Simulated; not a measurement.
Program: an electronic-structure code.

input.yaml

```yaml
crystal:
  periodic: [false, false, false]
  atoms:
    - { symbol: Si, position_ang: [-0.672578, 0.378421, -0.68165] }
    - { symbol: "N", position_ang: [0.118992, -1.090698, -0.048397] }
    - { symbol: H, position_ang: [-0.937848, 0.319698, -2.14189] }
    - { symbol: H, position_ang: [-1.946638, 0.446371, 0.083782] }
    - { symbol: O, position_ang: [0.378312, 1.629392, -0.437437] }
    - { symbol: H, position_ang: [0.798766, -0.325194, 1.289023] }
    - { symbol: F, position_ang: [1.080693, 0.382254, 1.890772] }
    - { symbol: H, position_ang: [-0.493355, -1.865409, 0.210236] }
    - { symbol: H, position_ang: [0.886193, -1.460265, -0.612695] }
    - { symbol: H, position_ang: [0.787466, 1.58533, 0.448254] }
basis:
  gaussian: { orbitals: def2-SVP }
hamiltonian:
  xc: b3lyp
neb:
  order_check: false
  images: 5
  f_tol: 0.03
  max_iterations: 8
  final_atoms:
    - { symbol: Si, position_ang: [-0.11121378, 1.03328664, -0.25784245] }
    - { symbol: "N", position_ang: [0.22498129, -2.41138622, 0.34138699] }
    - { symbol: H, position_ang: [0.21194913, 0.40384857, -1.55315969] }
    - { symbol: H, position_ang: [-1.40796302, 0.60201932, 0.32375369] }
    - { symbol: O, position_ang: [-0.06980941, 2.66227162, -0.52390853] }
    - { symbol: H, position_ang: [0.73122781, -1.69937105, 0.8689464] }
    - { symbol: F, position_ang: [1.03168686, 0.6204941, 0.83197562] }
    - { symbol: H, position_ang: [-0.76740643, -2.1847452, 0.41656986] }
    - { symbol: H, position_ang: [0.48190336, -2.28445711, -0.63819253] }
    - { symbol: H, position_ang: [-0.32535282, 3.25793935, 0.19046864] }
  initial_path: idpp
  relax_end_points: true
```

Launched with:

```bash
$ dft run input.yaml --threads 2 --pin off --max-ram 3072MiB --backend cpu --events-out ev --progress --plain --runs-dir out
```

What does the program answer?

The program refused the input.

```
Error: invalid value for `basis.gaussian`: such a run doesn't read neb.relax_end_points; remove what it names
```

Timing: the B3LYP/def2-SVP path search behind this (10 atoms in its input) lasted 0.02 s of wall time on 2 threads of Intel Xeon at 2.8 GHz (Skylake/Cascade Lake). The host was shared, and the program was a development build.
